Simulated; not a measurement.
Db III, configuration [Rn] 5f14 6d2 7s1.

Calculated with a radial shooting solver on a logarithmic mesh with Libxc functionals: non-relativistic Kohn-Sham, BP86, spin-polarised, spherical densities, point nucleus; open shells are filled with parallel spins first (spin-orbit coupling, left out, can overturn this in heavy ions); relativity is left out, which matters for an element this heavy.

Energy parts (eV):
part                       energy
total                  -956007.08
kinetic                 955835.39
electron-nucleus      -2266463.53
Hartree                 369419.47
exchange-correlation    -14798.40

Orbitals (lengths in bohr, moments of r in powers of bohr; r(max) is where P^2 peaks; r(90%) holds 90 % of the orbital's charge):
| orbital | occ. | eigenvalue (eV) | r(max) | r(90%) | <1/r> |
|---|---|---|---|---|---|
| 1s up | 1 | -132214.8 | 0.009558 | 0.0256 | 104.4 |
| 1s down | 1 | -132214.8 | 0.009558 | 0.0256 | 104.4 |
| 2s up | 1 | -23565.80 | 0.05153 | 0.0916 | 24.91 |
| 2s down | 1 | -23565.74 | 0.05153 | 0.0916 | 24.91 |
| 2p up | 3 | -22902.97 | 0.03981 | 0.0812 | 24.96 |
| 2p down | 3 | -22902.92 | 0.03981 | 0.0812 | 24.96 |
| 3s up | 1 | -6212.167 | 0.1381 | 0.215 | 9.925 |
| 3s down | 1 | -6212.146 | 0.1381 | 0.215 | 9.925 |
| 3p up | 3 | -5877.932 | 0.1290 | 0.207 | 9.899 |
| 3p down | 3 | -5877.912 | 0.1290 | 0.207 | 9.899 |
| 3d up | 5 | -5252.768 | 0.1000 | 0.185 | 9.866 |
| 3d down | 5 | -5252.733 | 0.1000 | 0.185 | 9.866 |
| 4s up | 1 | -1689.488 | 0.2961 | 0.437 | 4.616 |
| 4s down | 1 | -1689.450 | 0.2961 | 0.437 | 4.616 |
| 4p up | 3 | -1527.827 | 0.2917 | 0.438 | 4.548 |
| 4p down | 3 | -1527.786 | 0.2917 | 0.438 | 4.548 |
| 4d up | 5 | -1224.331 | 0.2778 | 0.436 | 4.417 |
| 4d down | 5 | -1224.282 | 0.2778 | 0.436 | 4.417 |
| 4f up | 7 | -798.1769 | 0.2298 | 0.421 | 4.225 |
| 4f down | 7 | -798.1319 | 0.2298 | 0.421 | 4.225 |
| 5s up | 1 | -393.8807 | 0.5882 | 0.862 | 2.230 |
| 5s down | 1 | -393.7929 | 0.5883 | 0.862 | 2.230 |
| 5p up | 3 | -325.8855 | 0.5999 | 0.895 | 2.144 |
| 5p down | 3 | -325.7983 | 0.5999 | 0.895 | 2.144 |
| 5d up | 5 | -203.8027 | 0.6266 | 0.982 | 1.954 |
| 5d down | 5 | -203.7048 | 0.6266 | 0.981 | 1.954 |
| 5f up | 7 | -54.2731 | 0.6976 | 1.30 | 1.539 |
| 5f down | 7 | -54.0385 | 0.6973 | 1.30 | 1.544 |
| 6s up | 1 | -70.0397 | 1.243 | 1.93 | 0.9462 |
| 6s down | 1 | -69.0943 | 1.239 | 1.92 | 0.9522 |
| 6p up | 3 | -50.2934 | 1.345 | 2.17 | 0.8471 |
| 6p down | 3 | -49.1371 | 1.339 | 2.15 | 0.8545 |
| 6d up | 2 | -21.6918 | 1.712 | 3.10 | 0.6093 |
| 6d down | 0 | -20.0538 | 1.692 | 3.09 | 0.6161 |
| 7s up | 1 | -17.4054 | 2.977 | 4.59 | 0.3830 |
| 7p up | 0 | -13.0137 | 3.434 | 5.33 | 0.3311 |

The highest occupied level is 7s up at -17.405 eV. The configuration is held as typed, so some empty levels lie below it. Spin moment in Bohr magnetons: 3. Summed over all electrons, <r^2> = 64.97 bohr^2, which gives a Langevin (diamagnetic) susceptibility term of -51.5 x 10^-6 cm^3/mol. For comparison, the ionisation energy in NIST's Atomic Spectra Database is 23 eV (theoretical). In exact Kohn-Sham theory the highest level is minus the ionisation energy, but local and semilocal functionals leave it too shallow, through self-interaction and a potential that decays too fast; potentials with the right tail come closer. The electron density at the nucleus is 8.393e+05 e/bohr^3. The density falls to 0.001 e/bohr^3 at r = 4.32 bohr. The spin density at the nucleus is 20.28 e/bohr^3 (1s 0.03, 2s -0.03, 3s -0.05, 4s 0.00, 5s 0.15, 6s -2.37, 7s 22.55).

Cost: the run behind this needed 0.34 s of wall time on one thread (processor not recorded).
